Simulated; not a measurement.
**Ligand exchange: C2H6ClGa + C3H10AlN → C2H8GaN + C3H8AlCl**

Species: C2H6ClGa `C[CH2][GaH][Cl]`, singlet; C3H10AlN `C[CH](C)[AlH][NH2]`, singlet; C2H8GaN `C[CH2][GaH][NH2]`, singlet; C3H8AlCl `C[CH](C)[AlH][Cl]`, singlet. The partners trade Cl for NH2: Ga–Cl and Al–NH2 bonds give way to Ga–NH2 and Al–Cl.

Shapes, held fixed at every level: PBE0-D4/def2-TZVP. Flexible molecules stand in one conformer, not always the lowest. Programs: an electronic-structure code. Electronic energies: no zero-point or thermal term.

(1) Estimate ΔE of this reaction.

## Answers

(1) The highest level, CCSD(T)/def2-TZVPP, gives ΔE = +6.7 kJ/mol; the levels span +4.3 to +13.2. The column of differences is taken from that level and isn't an error. No measured value is set beside it here. Relativity is left out for Ga. Outer-core shells of Ga are correlated, in sets that cover them unevenly.

```tsv
level	kind	ΔE (kJ/mol)	less CCSD(T)/def2-TZVPP
r2SCAN-D4/def2-TZVPP	meta-GGA	+10.0	+3.3
BHLYP-D4/def2-TZVPP	global hybrid	+13.2	+6.5
PBE0-D4/def2-TZVPP	global hybrid	+10.1	+3.4
wB97X-V/def2-TZVPP	range-separated hybrid	+8.8	+2.1
MP2/def2-SVP	perturbation theory	+4.3	-2.4
MP2/def2-TZVPP	perturbation theory	+5.0	-1.7
CCSD(T)/def2-TZVPP	coupled cluster or CI	+6.7	0.0
```

Cost: 27 timed runs behind this (inputs of 10 to 15 atoms) took 2.6 s to 3.9 min of wall time each (median 8 s), on 2 to 4 threads of AMD EPYC 7R13 or Arm Neoverse V1 (where recorded), plus one NVIDIA H100 GPU for 6 of the runs. Some hosts and some GPUs were shared, and the program was a development build.
